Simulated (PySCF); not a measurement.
# Spinor energies of Bh⁷¹⁺ (bohrium, charge +71)

Start: [Kr]. Calculated with PySCF 2.14 in an even-tempered Gaussian basis (17 s from 6.4 bohr⁻², ratio 2.6; 16 p from 8.3 bohr⁻², ratio 2.6; 11 d from 8.3 bohr⁻², ratio 2.6; 5 f from 8.5 bohr⁻², ratio 2.8): generalised Hartree-Fock with the X2C-1e Hamiltonian and a Gaussian nucleus; spin-orbit coupling (SO) screened by Boettger's factors.

```
spinor shell  electrons  ε, screened SO (eV)  weight of nominal j (screened SO)  rms radius, screened SO (bohr)
       1s1/2          2            -174606.3                              1.000                          0.0118
       2s1/2          2             -38672.1                              1.000                          0.0483
       2p1/2          2             -37645.2                              1.000                          0.0397
       2p3/2          4             -29262.0                              1.000                          0.0514
       3s1/2          2             -13569.8                              1.000                           0.123
       3p1/2          2             -13110.6                              1.000                           0.115
       3p3/2          4             -11014.7                              1.000                           0.137
       3d3/2          4             -10347.1                              1.000                           0.117
       4s1/2          2              -6484.1                              1.000                           0.248
       4p1/2          2              -6266.3                              1.000                           0.242
       4p3/2          4              -5550.4                              1.000                           0.272
```

(1) Where does 3d5/2 lie, and what is the 3d spin-orbit splitting (screened SO)?

```json
{"quantity": "E (hartree)", "screened SO": "-37130.92818"}
{"quantity": "M_J", "screened SO": "0"}
{"quantity": "⟨J²⟩", "screened SO": "0.000"}
{"quantity": "⟨L²⟩", "screened SO": "0.458"}
{"quantity": "⟨S²⟩", "screened SO": "0.458"}
```

Breit and QED terms are absent; they matter most for the inner s and p1/2 levels.

Densities and radii are taken from the X2C orbitals without a picture-change correction, which distorts them close to the nucleus.

## Answers

(1) At -9961.8 eV, 385.33 eV above 3d3/2.

The PySCF run behind this took 17 s (wall time) on one thread of Arm Neoverse V2. The host was shared with other jobs, which can slow a run. Work shared with other runs, such as the integrals, isn't counted.
